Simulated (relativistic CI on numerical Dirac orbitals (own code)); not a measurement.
## Calculated levels, Hf11+

These numbers are calculated, not measured: Dirac-Coulomb-Breit CI, separate exchange-only KLI orbitals for each configuration, model QED (radiative potential, 1s self-energy scaled to tabulated hydrogen-like ionisation energies), unscaled Slater integrals (own radial code, finite nucleus).

Configuration list (outside the closed core [Kr] 4d10): 4f¹²5s²5p, 4f¹¹5s²5p², 4f¹³5s², 4f¹²5s5p², 4f¹⁴5s, 4f¹³5s5p, 4f¹²5s²5d, 4f¹¹5s5p³, 4f¹³5p², 4f¹²5s5p5d, 4f¹¹5s²5p5d, 4f¹²5s²5f, 4f¹²5s²5g, 4f¹²5s²6s, 4f¹³5p5d, 4f¹³5s6p, 4f¹²5s²6p, 4f¹³5s5f, 4f¹³5p6s, 4f¹²5p²6s, 4f¹²5s5p6s, 4f¹²5s²7s, 4f¹⁴5p, 4f¹⁴5d, 4f¹²5p³, 4f¹¹5p⁴, 4f¹³5s5d, 4f¹³5d², 4f¹³5s6s, 4f¹⁴6s, 4f¹³5d6s, 4f¹³5s5g, 4f¹⁴5g, 4f¹³5d5g, 4f¹³5p6p, 4f¹⁴6p, 4f¹³5d6p, 4f¹³5p5f, 4f¹⁴5f, 4f¹³5d5f, 4f¹¹5s²6s², 4f¹¹5s5d6s². Double excitations out of closed p, d and f shells are left out; levels of such configurations are missing from the list, as are those of other unlisted configurations, and high levels can miss mixing partners. Some configurations lack a partner that the ground configuration has and come out too high, among them 4f¹¹5s²5p5d.

| No. | Configuration | Term | J | E (eV) | % | Landé g | Lifetime (s) |
| --- | --- | --- | --- | --- | --- | --- | --- |
| 1 | 4f¹¹5s²5p² | ⁴I° | 15/2 | 0.0000 | 35 | 1.207 |  |
| 2 | 4f¹²5s²5p | ⁴G° | 11/2 | 1.0197 | 68 | 1.220 |  |
| 3 | 4f¹¹5s²5p² | ⁴I° | 13/2 | 1.7138 | 18 | 1.114 | 1.12e-02 |
| 4 | 4f¹²5s²5p | ²I° | 13/2 | 1.7638 | 33 | 1.119 |  |
| 5 | 4f¹²5s²5p | ⁴D° | 7/2 | 2.2566 | 32 | 1.198 |  |
| 6 | 4f¹¹5s²5p² | ⁴I° | 11/2 | 2.4157 | 20 | 1.021 | 1.36e-01 |
| 7 | 4f¹²5s²5p | ²G° | 9/2 | 2.5372 | 15 | 1.087 | 2.63e-01 |
| 8 | 4f¹²5s²5p | ²G° | 9/2 | 2.6925 | 13 | 1.093 | 3.06e-01 |
| 9 | 4f¹²5s²5p | ⁴G° | 9/2 | 3.0830 | 31 | 1.008 | 1.01e-02 |
| 10 | 4f¹²5s²5p | ⁴I° | 11/2 | 3.0974 | 56 | 0.991 | 2.57e-02 |
| 11 | 4f¹¹5s²5p² | ⁴I° | 9/2 | 3.5569 | 22 | 0.977 | 2.59e-02 |
| 12 | 4f¹²5s²5p | ⁴G° | 7/2 | 3.7161 | 38 | 1.016 | 5.03e-02 |
| 13 | 4f¹¹5s²5p² | ⁶P° | 3/2 | 3.9048 | 23 | 1.552 |  |
| 14 | 4f¹²5s²5p | ⁴G° | 5/2 | 4.0916 | 38 | 0.894 | 3.63e-02 |
| 15 | 4f¹²5s²5p | ⁴I° | 9/2 | 4.1395 | 37 | 0.952 | 1.08e-02 |
| 16 | 4f¹¹5s²5p² | ⁴G° | 11/2 | 4.1618 | 22 | 1.132 | 5.43e-03 |
| 17 | 4f¹²5s²5p | ²D° | 3/2 | 4.3571 | 41 | 0.771 | 5.18e+00 |
| 18 | 4f¹²5s²5p | ²F° | 5/2 | 4.5714 | 30 | 0.997 | 1.58e-02 |
| 19 | 4f¹¹5s²5p² | ⁴F° | 7/2 | 4.6384 | 22 | 1.216 |  |
| 20 | 4f¹²5s²5p | ⁴G° | 7/2 | 4.8543 | 28 | 1.048 | 9.50e-03 |
| 21 | 4f¹¹5s²5p² | ⁴F° | 5/2 | 4.9179 | 26 | 1.060 | 2.26e-01 |
| 22 | 4f¹¹5s²5p² | ⁴F° | 3/2 | 5.0527 | 27 | 0.948 | 3.56e-02 |
| 23 | 4f¹²5s²5p | ²H° | 9/2 | 5.3982 | 47 | 0.943 | 8.66e-03 |
| 24 | 4f¹¹5s²5p² | ⁴F° | 9/2 | 5.5350 | 17 | 1.131 | 5.83e-03 |
| 25 | 4f¹¹5s²5p² | ²K° | 15/2 | 5.7324 | 28 | 1.066 | 4.07e-03 |
| 26 | 4f¹¹5s²5p² | ⁴G° | 11/2 | 5.8796 | 25 | 1.188 | 4.28e-03 |
| 27 | 4f¹¹5s²5p² | ⁴G° | 7/2 | 5.8968 | 21 | 0.966 |  |
| 28 | 4f¹¹5s²5p² | ⁴G° | 9/2 | 6.1326 | 18 | 1.059 | 4.55e-03 |
| 29 | 4f¹²5s²5p | ²G° | 7/2 | 6.3344 | 29 | 0.962 | 3.13e-03 |
| 30 | 4f¹²5s²5p | ⁴P° | 3/2 | 6.7855 | 23 | 1.193 | 7.49e-03 |
| 31 | 4f¹²5s²5p | ²F° | 5/2 | 6.9373 | 32 | 1.006 | 7.43e-03 |
| 32 | 4f¹¹5s²5p² | ²K° | 13/2 | 7.0637 | 29 | 0.954 | 9.83e-03 |
| 33 | 4f¹¹5s²5p² | ⁴F° | 3/2 | 7.0978 | 14 | 1.079 | 4.96e-03 |
| 34 | 4f¹¹5s²5p² | ⁴D° | 1/2 | 7.1330 | 44 | 0.575 | 9.82e-03 |
| 35 | 4f¹³5s² | ²F° | 7/2 | 7.2164 | 84 | 1.134 | 2.21e-02 |
| 36 | 4f¹¹5s²5p² | ⁴G° | 5/2 | 7.2770 | 35 | 0.624 | 1.72e-02 |
| 37 | 4f¹¹5s²5p² | ⁴D° | 5/2 | 7.4836 | 22 | 1.251 | 5.89e-03 |
| 38 | 4f¹¹5s²5p² | ⁴H° | 7/2 | 7.7169 | 20 | 0.956 | 4.85e-03 |
| 39 | 4f¹²5s²5p | ²K° | 13/2 | 7.9846 | 77 | 0.962 | 2.10e-02 |
| 40 | 4f¹²5s²5p | ⁴P° | 1/2 | 8.0326 | 48 | 1.506 | 3.94e-02 |
| 41 | 4f¹²5s²5p | ²H° | 11/2 | 8.2161 | 70 | 1.049 | 5.32e-03 |
| 42 | 4f¹¹5s²5p² | ⁴D° | 7/2 | 8.2263 | 34 | 1.412 | 1.45e-02 |
| 43 | 4f¹¹5s²5p² | ²D° | 5/2 | 8.2734 | 20 | 1.182 | 4.73e-03 |
| 44 | 4f¹²5s²5p | ⁴D° | 1/2 | 8.3207 | 36 | 1.028 | 1.38e-02 |
| 45 | 4f¹¹5s²5p² | ²I° | 11/2 | 8.4933 | 30 | 0.985 | 6.45e-03 |
| 46 | 4f¹¹5s²5p² | ²H° | 9/2 | 8.5292 | 18 | 1.017 | 2.13e-03 |
| 47 | 4f¹¹5s²5p² | ²L° | 17/2 | 8.5486 | 34 | 1.062 | 1.75e-02 |
| 48 | 4f¹³5s² | ²F° | 5/2 | 8.8154 | 76 | 0.921 | 1.34e-02 |
| 49 | 4f¹²5s²5p | ⁴D° | 3/2 | 8.8181 | 45 | 1.104 | 5.50e-03 |
| 50 | 4f¹²5s²5p | ²F° | 5/2 | 9.0523 | 24 | 1.126 | 4.54e-03 |
| 51 | 4f¹¹5s²5p² | ⁴D° | 3/2 | 9.1741 | 27 | 1.129 | 4.89e-03 |
| 52 | 4f¹²5s²5p | ⁴P° | 3/2 | 9.2943 | 19 | 1.223 | 3.48e-03 |
| 53 | 4f¹¹5s²5p² | ²I° | 13/2 | 9.3247 | 28 | 1.057 | 3.57e-03 |
| 54 | 4f¹¹5s²5p² | ⁶I° | 17/2 | 9.4877 | 58 | 1.248 | 1.60e-04 |
| 55 | 4f¹¹5s²5p² | ²D° | 3/2 | 9.8478 | 13 | 1.191 | 2.89e-03 |
| 56 | 4f¹¹5s²5p² | ²H° | 9/2 | 10.0611 | 34 | 0.913 | 5.16e-03 |
| 57 | 4f¹¹5s²5p² | ²L° | 15/2 | 10.2481 | 31 | 0.953 | 2.71e-03 |
| 58 | 4f¹¹5s²5p² | ⁶H° | 15/2 | 10.3801 | 51 | 1.227 | 1.61e-04 |
| 59 | 4f¹¹5s²5p² | ⁴D° | 1/2 | 10.3995 | 43 | 0.029 | 4.80e-03 |
| 60 | 4f¹¹5s²5p² | ⁴D° | 5/2 | 10.6142 | 18 | 1.209 | 2.60e-03 |
| 61 | 4f¹¹5s²5p² | ⁶H° | 13/2 | 10.7926 | 43 | 1.202 | 1.81e-04 |
| 62 | 4f¹¹5s²5p² | ²H° | 11/2 | 11.0630 | 23 | 1.036 | 3.34e-03 |
| 63 | 4f¹¹5s²5p² | ⁶H° | 11/2 | 11.4709 | 36 | 1.108 | 1.98e-04 |
| 64 | 4f¹¹5s²5p² | ²F° | 7/2 | 11.5140 | 26 | 1.153 | 1.03e-03 |
| 65 | 4f¹¹5s²5p² | ⁴I° | 15/2 | 11.5290 | 38 | 1.177 | 1.95e-04 |
| 66 | 4f¹¹5s²5p² | ⁴L° | 19/2 | 11.5943 | 53 | 1.202 | 4.14e-03 |
| 67 | 4f¹¹5s²5p² | ⁶I° | 15/2 | 11.7871 | 27 | 1.169 | 1.75e-04 |
| 68 | 4f¹¹5s²5p² | ⁴H° | 13/2 | 11.8761 | 35 | 1.154 | 2.82e-04 |
| 69 | 4f¹¹5s²5p² | ⁶I° | 9/2 | 11.9863 | 33 | 0.932 | 1.82e-04 |
| 70 | 4f¹¹5s²5p² | ⁴K° | 17/2 | 12.2184 | 63 | 1.193 | 1.28e-03 |

Energies count from the lowest computed level; ° marks odd parity; lifetimes are radiative, by E1, M1, E2, M2, E3 decay to levels of this space only; some are left blank where a channel outside the calculation adds to the decay or the decay crosses a small, uncertain gap.

The mean weight of the leading LS term, summed over parents, in these 70 levels is 34 %, and that of the leading jj configuration (from the same eigenvectors) 64 %, so jj coupling describes them better and the LS labels are nominal.

At this charge transitions that keep the count of f electrons are usually good to a few per cent. Terms inside the open d or f shell come out 10 to 20 % too wide with unscaled integrals. Levels and lines within the n = 5 or 6 shells can be off by up to 10 % or somewhat more, and those that change n by about 2 %, since core polarisation is missing. Levels that differ in their count of f electrons can be misplaced by several ten thousand cm⁻¹, since the correlation energy of f electrons is missing or only estimated; rates across such gaps can be off by orders of magnitude. The computed lowest level isn't the tabulated ground level, which NIST ASD gives as 4f12 5s2 5p °; for such ions that label comes from theory and may be the wrong one.

LS names give the leading component of a level, which can be under half, so a name can repeat, a term be missing and a line seem to break the LS rules.

Run time: the calculation behind this took 12 s on one thread of AMD EPYC 7R43 (Zen 3). The host was shared, so the time is rough.
